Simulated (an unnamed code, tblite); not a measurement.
Cost and result up the ladder for NiBr2(CNMe)2 (C4H6Br2N2Ni) (15 atoms). Charge 0, multiplicity 3. Geometry: PBE-D4/def2-SVP.

```xyz
15

Ni    0.8997   -1.3072   -0.3928
Br    2.2907   -0.9789   -2.2403
Br    0.5506   -3.1513    0.9977
C    -0.8022   -0.9013   -1.0321
N    -1.8768   -0.7179   -1.4835
C    -3.1551   -0.5404   -2.0485
H    -3.5971   -1.5242   -2.3075
H    -3.0875    0.0728   -2.9702
H    -3.8273   -0.0298   -1.3291
C     1.3832    0.0572    0.7796
N     1.7647    0.8806    1.5337
C     2.2616    1.8400    2.4378
H     3.1417    1.4344    2.9774
H     1.4841    2.1086    3.1817
H     2.5696    2.7575    1.8960
```

The unnamed code on 2 threads of AMD EPYC 7R13 on a shared host and a share (18 GiB) of an NVIDIA H100 80GB HBM3; xTB runs through tblite. Times are rough, summed over both states, and most runs start from the orbitals of an earlier one. No level here is sound enough to serve as a yardstick. The other state is a singlet at its own geometry.

The xTB rows come from tblite. Correlated methods freeze 29 core orbitals; core or outer-core shells of Ni, Br are correlated, in sets that lack core-valence functions.

Run but left out: HF/STO-3G (triplet: ⟨S²⟩ 2.97, where a pure state has 2.00).

Correlated methods converge slowly with the basis.

xTB has no spin-polarisation term.

```csv
level,functions,singlet − triplet (eV),remarks
r2SCAN-D4/def2-TZVP,363,-0.38,"restricted singlet, untested (singlet)"
B97M-V/def2-TZVP,363,-0.33,"restricted singlet, untested (singlet)"
PBE0-D4/def2-TZVP,363,-0.33,"restricted singlet, untested (singlet)"
ωB97X-V/def2-TZVP,363,-0.39,"restricted singlet, untested (singlet)"
GFN1-xTB,63,-1.18,–
PBE-D4/def2-TZVP (with forces),363,-0.75,"restricted singlet, untested (singlet)"
revPBE-D4/def2-TZVP (with forces),363,-0.71,"restricted singlet, untested (singlet)"
GFN2-xTB,57,-1.09,–
RPA@PBE/def2-TZVP,363,-0.48,"restricted singlet, untested (singlet)"
```

(1) Estimate how long each takes.

Answers

(1) revPBE-D4/def2-TZVP (with forces) 14 s; B97M-V/def2-TZVP 18 s; PBE0-D4/def2-TZVP 19 s; r2SCAN-D4/def2-TZVP 19 s; PBE-D4/def2-TZVP (with forces) 20 s; RPA@PBE/def2-TZVP 21 s; ωB97X-V/def2-TZVP 26 s. On shared hardware such times vary by a factor of up to 3.
